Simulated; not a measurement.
Family: H-ended zinc-blende III-V and SiC nanodots of 44 atoms. Isolated molecules, 0 K electronic values unless said otherwise. Each species was relaxed from one start; no search for lower structures was made at this level. In the def2 sets, heavy atoms carry core potentials.

These are PBE-D3(BJ)/def2-SVP values and carry that method's errors. All candidates: neutral, multiplicity 1.

```json
{
  "HOMO–LUMO gap": "2.51 eV",
  "vertical ionisation energy (Delta-SCF)": "6.56 eV",
  "dipole_moment": "21.49 D"
}
```

Question: Say which member has these values.
(A) B22P22H42 nanodot
(B) C22Si22H42 nanodot
(C) Al22N22H42 nanodot
(D) In22P22H42 nanodot

Answer: D, In22P22H42 nanodot. The others give B22P22H42 nanodot: 2.84 eV, 6.61 eV, 22.33 D; C22Si22H42 nanodot: 4.37 eV, 7.29 eV, 2.64 D; Al22N22H42 nanodot: 3.41 eV, 7.00 eV, 24.12 D
